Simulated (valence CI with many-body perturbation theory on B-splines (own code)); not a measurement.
# Ra48+: calculated level list

Calculated by valence CI with perturbative core correlation (CI+MBPT): four valence electrons over a frozen Dirac-Fock core [Kr], a basis of 7 s, 7 p, 8 d, 6 f, 4 g, 1 h functions for each j, with the one-electron correlation potential Σ1 (screened to all orders), the two-electron term Σ2, the three-electron term Σ3, Breit, model QED; selected single and double excitations, second order for the rest (own B-spline code, finite nucleus).

No measured spectrum was set against this ion. As an estimate, large intervals hold to a few tenths of a per cent, small ones and those within an open d or f shell to about a per cent. Only levels of the ground parity were solved; by the run's estimate the other parity begins above the list, which can be wrong where configurations are misplaced.

Levels 1 to 31 of 31, with energies above the lowest level, (4d3/2^4) J=0. "Leading %" is the weight of the configuration and term that name the level; weights of strongly mixed levels are sums over their largest components and can fall short. In the jj column 3d3/2^4 stands for four electrons in 3d with j = 3/2.

```csv
No.,Configuration,Term,J,E (cm⁻¹),Leading %,Leading jj,Second component
1,4d4,3P,0,0,61,4d3/2^4 (99 %),24 % 4d4 5D
2,4d4,5D,1,333980,55,4d3/2^3 4d5/2 (99 %),44 % 4d4 3P
3,4d4,3F,4,385490,28,4d3/2^3 4d5/2 (99 %),25 % 4d4 1G
4,4d4,5D,2,396730,28,4d3/2^3 4d5/2 (97 %),19 % 4d4 3D
5,4d4,3F,3,409070,31,4d3/2^3 4d5/2 (98 %),20 % 4d4 3G
6,4d4,5D,2,703550,57,4d3/2^2 4d5/2^2 (98 %),14 % 4d4 3P
7,4d4,5D,0,703780,67,4d3/2^2 4d5/2^2 (99 %),23 % 4d4 1S
8,4d4,3H,4,718330,40,4d3/2^2 4d5/2^2 (99 %),33 % 4d4 5D
9,4d4,5D,3,723390,48,4d3/2^2 4d5/2^2 (97 %),28 % 4d4 3G
10,4d4,3H,5,741490,66,4d3/2^2 4d5/2^2 (100 %),34 % 4d4 3G
11,4d4,1I,6,756270,55,4d3/2^2 4d5/2^2 (100 %),45 % 4d4 3H
12,4d4,3D,1,759310,44,4d3/2^2 4d5/2^2 (98 %),38 % 4d4 3P
13,4d4,3F,3,771130,45,4d3/2^2 4d5/2^2 (99 %),21 % 4d4 3G
14,4d4,3G,4,776690,52,4d3/2^2 4d5/2^2 (99 %),40 % 4d4 1G
15,4d4,3F,2,781920,34,4d3/2^2 4d5/2^2 (98 %),29 % 4d4 3P
16,4d4,3F,2,832020,53,4d3/2^2 4d5/2^2 (98 %),28 % 4d4 3P
17,4d4,3F,4,851410,65,4d3/2^2 4d5/2^2 (99 %),30 % 4d4 1G
18,4d4,1D,2,901750,48,4d3/2^2 4d5/2^2 (97 %),26 % 4d4 3P
19,4d4,1S,0,968680,52,4d3/2^2 4d5/2^2 (93 %),48 % 4d4 3P
20,4d4,5D,4,1088700,41,4d3/2 4d5/2^3 (98 %),24 % 4d4 3H
21,4d4,3F,3,1092500,40,4d3/2 4d5/2^3 (98 %),34 % 4d4 5D
22,4d4,3D,1,1112500,45,4d3/2 4d5/2^3 (98 %),30 % 4d4 3P
23,4d4,3G,5,1120900,66,4d3/2 4d5/2^3 (100 %),34 % 4d4 3H
24,4d4,3H,6,1125200,55,4d3/2 4d5/2^3 (100 %),45 % 4d4 1I
25,4d4,3F,2,1150900,45,4d3/2 4d5/2^3 (98 %),37 % 4d4 3P
26,4d4,3D,3,1159200,37,4d3/2 4d5/2^3 (99 %),29 % 4d4 1F
27,4d4,1S,0,1186500,69,4d3/2 4d5/2^3 (92 %),25 % 4d4 3P
28,4d4,3P,1,1215300,87,4d3/2 4d5/2^3 (99 %),10 % 4d4 3D
29,4d4,3F,3,1217100,63,4d3/2 4d5/2^3 (100 %),33 % 4d4 1F
30,4d4,1G,4,1221300,62,4d3/2 4d5/2^3 (98 %),24 % 4d4 3F
31,4d4,1D,2,1233000,56,4d3/2 4d5/2^3 (95 %),26 % 4d4 3P
```

The ionisation energy to 4d3 4F_3/2 of the next ion comes out as 2663.7 eV (NIST: 2662 ± 4 eV (theoretical)). All 31 levels together are meant to be complete up to 1282300 cm⁻¹.

Time and hardware: the calculation behind this needed 78 s (wall time) on one thread of Arm Neoverse N1. The host was shared with other jobs.
